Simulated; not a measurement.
All-electron atom: Ds in [Rn] 5f14 6d9 7s1 (a chosen configuration; the ground configuration is not known).

Method: Dirac Kohn-Sham, BLYP, spin-unpolarised, spherical densities, finite nucleus; open shells fill j = l - 1/2 first; Fermi nuclear charge, rms radius 6.05 fm (estimated from 0.836 A^(1/3) + 0.57 fm); computed with a radial shooting solver on a logarithmic mesh with Libxc functionals.

Energy parts (eV):
part                       energy
total                 -1226244.94
kinetic                1715193.99
electron-nucleus      -3363510.25
Hartree                 440557.08
exchange-correlation    -18485.76

Orbitals (lengths in bohr, moments of r in powers of bohr; <r^-3> diverges for s and p1/2; r(max) is where P^2 peaks):
[
 {"orbital": "1s1/2", "occ.": "2", "eigenvalue (eV)": "-182203.8", "r(max)": "0.005544", "<r>": "0.01017", "<r^-3>": "-", "<r^4>": "7.020e-08", "small-component weight": "1.96e-01"},
 {"orbital": "2s1/2", "occ.": "2", "eigenvalue (eV)": "-36681.90", "r(max)": "0.03588", "<r>": "0.04172", "<r^-3>": "-", "<r^4>": "8.526e-06", "small-component weight": "4.83e-02"},
 {"orbital": "2p1/2", "occ.": "2", "eigenvalue (eV)": "-35725.89", "r(max)": "0.02367", "<r>": "0.03253", "<r^-3>": "-", "<r^4>": "4.480e-06", "small-component weight": "4.89e-02"},
 {"orbital": "2p3/2", "occ.": "4", "eigenvalue (eV)": "-25939.47", "r(max)": "0.03533", "<r>": "0.04556", "<r^-3>": "69100", "<r^4>": "0.00001274", "small-component weight": "3.74e-02"},
 {"orbital": "3s1/2", "occ.": "2", "eigenvalue (eV)": "-9768.307", "r(max)": "0.1030", "<r>": "0.1103", "<r^-3>": "-", "<r^4>": "0.0003064", "small-component weight": "1.69e-02"},
 {"orbital": "3p1/2", "occ.": "2", "eigenvalue (eV)": "-9298.620", "r(max)": "0.09383", "<r>": "0.1021", "<r^-3>": "-", "<r^4>": "0.0002477", "small-component weight": "1.70e-02"},
 {"orbital": "3p3/2", "occ.": "4", "eigenvalue (eV)": "-6943.160", "r(max)": "0.1165", "<r>": "0.1253", "<r^-3>": "18610", "<r^4>": "0.0005258", "small-component weight": "1.36e-02"},
 {"orbital": "3d3/2", "occ.": "4", "eigenvalue (eV)": "-6201.405", "r(max)": "0.08816", "<r>": "0.1069", "<r^-3>": "3369", "<r^4>": "0.0003175", "small-component weight": "1.35e-02"},
 {"orbital": "3d5/2", "occ.": "6", "eigenvalue (eV)": "-5789.466", "r(max)": "0.09374", "<r>": "0.1133", "<r^-3>": "2277", "<r^4>": "0.0003852", "small-component weight": "1.28e-02"},
 {"orbital": "4s1/2", "occ.": "2", "eigenvalue (eV)": "-2752.541", "r(max)": "0.2282", "<r>": "0.2368", "<r^-3>": "-", "<r^4>": "0.005782", "small-component weight": "6.56e-03"},
 {"orbital": "4p1/2", "occ.": "2", "eigenvalue (eV)": "-2523.389", "r(max)": "0.2225", "<r>": "0.2324", "<r^-3>": "-", "<r^4>": "0.005585", "small-component weight": "6.49e-03"},
 {"orbital": "4p3/2", "occ.": "4", "eigenvalue (eV)": "-1857.614", "r(max)": "0.2640", "<r>": "0.2750", "<r^-3>": "5406", "<r^4>": "0.01069", "small-component weight": "5.17e-03"},
 {"orbital": "4d3/2", "occ.": "4", "eigenvalue (eV)": "-1499.091", "r(max)": "0.2501", "<r>": "0.2666", "<r^-3>": "953.8", "<r^4>": "0.01020", "small-component weight": "4.94e-03"},
 {"orbital": "4d5/2", "occ.": "6", "eigenvalue (eV)": "-1389.436", "r(max)": "0.2609", "<r>": "0.2781", "<r^-3>": "621.9", "<r^4>": "0.01195", "small-component weight": "4.67e-03"},
 {"orbital": "4f5/2", "occ.": "6", "eigenvalue (eV)": "-918.2826", "r(max)": "0.2138", "<r>": "0.2577", "<r^-3>": "168.1", "<r^4>": "0.009957", "small-component weight": "4.31e-03"},
 {"orbital": "4f7/2", "occ.": "8", "eigenvalue (eV)": "-886.2795", "r(max)": "0.2184", "<r>": "0.2631", "<r^-3>": "152.8", "<r^4>": "0.01072", "small-component weight": "4.20e-03"},
 {"orbital": "5s1/2", "occ.": "2", "eigenvalue (eV)": "-693.9411", "r(max)": "0.4560", "<r>": "0.4706", "<r^-3>": "-", "<r^4>": "0.08543", "small-component weight": "2.45e-03"},
 {"orbital": "5p1/2", "occ.": "2", "eigenvalue (eV)": "-592.5767", "r(max)": "0.4607", "<r>": "0.4790", "<r^-3>": "-", "<r^4>": "0.09390", "small-component weight": "2.35e-03"},
 {"orbital": "5p3/2", "occ.": "4", "eigenvalue (eV)": "-404.9953", "r(max)": "0.5397", "<r>": "0.5640", "<r^-3>": "1515", "<r^4>": "0.1798", "small-component weight": "1.81e-03"},
 {"orbital": "5d3/2", "occ.": "4", "eigenvalue (eV)": "-256.9250", "r(max)": "0.5597", "<r>": "0.5996", "<r^-3>": "239.3", "<r^4>": "0.2442", "small-component weight": "1.57e-03"},
 {"orbital": "5d5/2", "occ.": "6", "eigenvalue (eV)": "-230.0883", "r(max)": "0.5824", "<r>": "0.6257", "<r^-3>": "152.6", "<r^4>": "0.2899", "small-component weight": "1.46e-03"},
 {"orbital": "6s1/2", "occ.": "2", "eigenvalue (eV)": "-116.7919", "r(max)": "0.9143", "<r>": "0.9784", "<r^-3>": "-", "<r^4>": "1.608", "small-component weight": "6.96e-04"},
 {"orbital": "6p1/2", "occ.": "2", "eigenvalue (eV)": "-81.5745", "r(max)": "0.9642", "<r>": "1.052", "<r^-3>": "-", "<r^4>": "2.227", "small-component weight": "6.02e-04"},
 {"orbital": "5f5/2", "occ.": "6", "eigenvalue (eV)": "-57.5269", "r(max)": "0.6348", "<r>": "0.7451", "<r^-3>": "29.23", "<r^4>": "0.7252", "small-component weight": "1.02e-03"},
 {"orbital": "5f7/2", "occ.": "8", "eigenvalue (eV)": "-52.1692", "r(max)": "0.6479", "<r>": "0.7638", "<r^-3>": "26.00", "<r^4>": "0.8085", "small-component weight": "9.81e-04"},
 {"orbital": "6p3/2", "occ.": "4", "eigenvalue (eV)": "-45.0711", "r(max)": "1.165", "<r>": "1.299", "<r^-3>": "271.5", "<r^4>": "5.342", "small-component weight": "3.97e-04"},
 {"orbital": "7s1/2", "occ.": "1", "eigenvalue (eV)": "-7.9094", "r(max)": "2.234", "<r>": "2.674", "<r^-3>": "-", "<r^4>": "107.7", "small-component weight": "8.73e-05"},
 {"orbital": "6d3/2", "occ.": "4", "eigenvalue (eV)": "-7.0915", "r(max)": "1.444", "<r>": "1.846", "<r^-3>": "22.91", "<r^4>": "31.17", "small-component weight": "1.98e-04"},
 {"orbital": "6d5/2", "occ.": "5", "eigenvalue (eV)": "-4.6993", "r(max)": "1.545", "<r>": "2.046", "<r^-3>": "12.79", "<r^4>": "52.11", "small-component weight": "1.62e-04"},
 {"orbital": "7p1/2", "occ.": "0", "eigenvalue (eV)": "-2.2904", "r(max)": "2.823", "<r>": "3.711", "<r^-3>": "-", "<r^4>": "503.4", "small-component weight": "4.20e-05"}
]

The highest occupied level is 6d5/2 at -4.699 eV. The density falls to 0.001 e/bohr^3 at r = 4.48 bohr. The electron density at the nucleus is 2.918e+07 e/bohr^3.

The calculation behind this needed 0.3 s of wall time on one thread (processor not recorded).
